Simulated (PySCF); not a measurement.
Spinor energies of Hs³⁺ (hassium, charge +3)

Start: [Rn] 5f14 6d4 7s1; 6d3/2 filled at m_j = -3/2, -1/2, +1/2, +3/2; 7s1/2 filled at m_j = +1/2. Calculated with PySCF 2.14 in dyall-v2z (26s23p16d12f, 259 functions): generalised Hartree-Fock with the X2C-1e Hamiltonian and a Gaussian nucleus; one run each with spin-orbit coupling (SO) switched off, then screened by Boettger's factors.

| spinor shell | electrons | ε, spin-free (eV) | ε, screened SO (eV) | weight of nominal j (screened SO) | rms radius, screened SO (bohr) |
| --- | --- | --- | --- | --- | --- |
| 1s1/2 | 2 | -174394.1 | -174153.0 | 1.000 | 0.0116 |
| 2s1/2 | 2 | -35091.7 | -35013.2 | 1.000 | 0.0475 |
| 2p1/2 | 2 | -27207.3 | -33963.2 | 1.000 | 0.0390 |
| 2p3/2 | 4 | -27207.3 | -25159.0 | 1.000 | 0.0509 |
| 3s1/2 | 2 | -9434.1 | -9407.8 | 1.000 | 0.123 |
| 3p1/2 | 2 | -7302.8 | -8919.2 | 1.000 | 0.115 |
| 3p3/2 | 4 | -7302.8 | -6790.2 | 1.000 | 0.138 |
| 3d3/2 | 4 | -5832.5 | -6054.5 | 1.000 | 0.119 |
| 3d5/2 | 6 | -5832.5 | -5669.8 | 1.000 | 0.125 |
| 4s1/2 | 2 | -2711.5 | -2702.1 | 1.000 | 0.260 |
| 4p1/2 | 2 | -2012.7 | -2468.3 | 1.000 | 0.258 |
| 4p3/2 | 4 | -2012.7 | -1864.3 | 1.000 | 0.300 |
| 4d3/2 | 4 | -1446.1 | -1504.9 | 1.000 | 0.294 |
| 4d5/2 | 6 | -1446.1 | -1400.7 | 1.000 | 0.305 |
| 4f5/2 | 6 | -913.01 | -925.37 | 1.000 | 0.285 |
| 4f7/2 | 8 | -913.01 | -895.66 | 1.000 | 0.290 |
| 5s1/2 | 2 | -717.16 | -713.93 | 1.000 | 0.520 |
| 5p1/2 | 2 | -486.26 | -610.85 | 1.000 | 0.533 |
| 5p3/2 | 4 | -486.26 | -444.83 | 1.000 | 0.619 |
| 5d3/2 | 4 | -279.99 | -293.73 | 1.000 | 0.665 |
| 5d5/2 | 6 | -279.99 | -268.15 | 1.000 | 0.693 |
| 6s1/2 | 2 | -152.70 | -151.82 | 1.000 | 1.10 |
| 6p1/2 | 2 | -89.162 | -115.87 | 0.994 | 1.19 |
| 5f5/2 | 6 | -88.108 | -89.705 | 0.995 | 0.856 |
| 5f7/2 | 8 | -88.108 | -84.422 | 0.996 | 0.871 |
| 6p3/2 | 4 | -89.162 | -80.071 | 0.995 | 1.42 |
| 6d3/2 | 4 | -41.205 | -41.198 | 0.783 | 1.89 |
| 7s1/2 | 1 | -37.901 | -37.431 | 0.979 | 2.53 |

```tsv
quantity	spin-free	screened SO
E (hartree)	-42523.00433	-42801.35879
M_J	1/2	1/2
⟨J²⟩	4.761	2.631
⟨L²⟩	6.003	5.662
⟨S²⟩	8.758	7.855
```

The determinant has a definite M_J but mixes levels of different J.

Each row is a mean over spinors that exchange with the open shell spreads, by up to 4.247 eV (6p3/2).

Rows whose weight is well below 1 are mixtures of j = l ± 1/2: exchange outweighs spin-orbit coupling there, and the label is only the starting occupation.

Breit and QED terms are absent; they matter most for the inner s and p1/2 levels.

Densities and radii are taken from the X2C orbitals without a picture-change correction, which distorts them close to the nucleus.

Without spin-orbit coupling the j labels of p, d and f shells carry no meaning; the spin-free column gives the mean over the occupied spinors of each nl shell, and its ⟨J²⟩ belongs to a mixture of degenerate components.

Time and hardware: of two timed runs behind this, the shorter took 26 s of wall time and the longer 3.1 min, on 8 threads of Intel Xeon Platinum 8488C. The hosts were shared, so the times are rough. Work shared with other runs, such as the integrals, isn't counted.
